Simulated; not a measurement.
Valence configurations of Po I. All-electron calculation, scalar-relativistic Kohn-Sham, LDA (Slater exchange, Perdew-Wang correlation), spin-unpolarised, spherical densities, finite nucleus; Fermi nuclear charge, rms radius 5.5628 fm. Program: a radial shooting solver on a logarithmic mesh with Libxc functionals. Order these by energy: [Hg] 6p4; [Xe] 4f14 5d10 6s1 6p5; [Xe] 4f14 5d9 6s2 6p5; [Xe] 4f13 5d10 6s2 6p5; [Xe] 4f13.5 5d10 6s2 6p4.5; [Xe] 4f14 5d9.5 6s2 6p4.5; [Xe] 4f14 5d10 6s1.5 6p4.5.

Answer. From the lowest, in eV above it: [Hg] 6p4 0.000; [Xe] 4f14 5d10 6s1.5 6p4.5 5.726; [Xe] 4f14 5d10 6s1 6p5 11.543; [Xe] 4f14 5d9.5 6s2 6p4.5 14.205; [Xe] 4f14 5d9 6s2 6p5 29.300; [Xe] 4f13.5 5d10 6s2 6p4.5 86.292; [Xe] 4f13 5d10 6s2 6p5 177.53. NIST lists [Hg] 6p4 as the ground configuration; this level of theory agrees among the configurations tried. The energies are those of spherical spin-averaged densities, not of single terms.

Time and hardware: 7 timed runs behind this needed 0.19 to 0.2 s of wall time each (median 0.19 s), on one thread of Arm Neoverse N1. The hosts were shared with other jobs, which can slow a run.
